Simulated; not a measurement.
Values are calculated unless marked as measured or tabulated.
Kinetic energies: the exact non-interacting value of the Kohn-Sham orbitals and orbital-free approximations, in hartree. Species: Br2+ [Ar] 3d10 4s2 4p3; Ca2+ [Ar]; Yb+ [Xe] 4f14 6s1; Zn28+ [He]; Mc [Rn] 5f14 6d10 7s2 7p3. Level of theory: non-relativistic Kohn-Sham, LDA (Slater exchange, Perdew-Wang correlation), spin-polarised, spherical densities, point nucleus (a radial shooting solver on a logarithmic mesh with Libxc functionals). Every spin shell is full or empty, so the densities are truly spherical. Functionals are evaluated on that one density, not self-consistently.

functional	Br2+	Ca2+	Yb+	Zn28+	Mc
exact	2567.20	674.012	13382.6	878.790	43567.1
Thomas-Fermi	2414.4	627.20	12728	805.45	41779
von Weizsacker	1201.1	381.61	4959.0	878.79	13638
TF + vW	3615.5	1008.8	17687	1684.2	55418
TF + vW/9	2547.8	669.60	13279	903.10	43295
TF + vW/5	2654.6	703.52	13720	981.21	44507
LC94	2567.4	674.52	13375	898.63	43582
APBEK	2569.4	675.30	13379	897.26	43586
revAPBEK	2575.0	677.40	13399	905.10	43635
Perdew 92	2548.1	669.68	13280	903.29	43298
Thakkar	2554.3	672.55	13274	900.35	43185
Pearson	2538.7	664.50	13256	858.44	43244
LKT	3132.0	862.07	15614	1429.1	49614
PG1	3013.5	825.07	15123	1364.8	48263
DePristo-Kress	2564.5	674.13	13348	904.78	43476
Ernzerhof	2556.8	673.20	13309	937.74	43370

Time and hardware: 5 timed runs behind this took 0.05 to 0.31 s of wall time each (median 0.15 s), on one thread (processor not recorded).
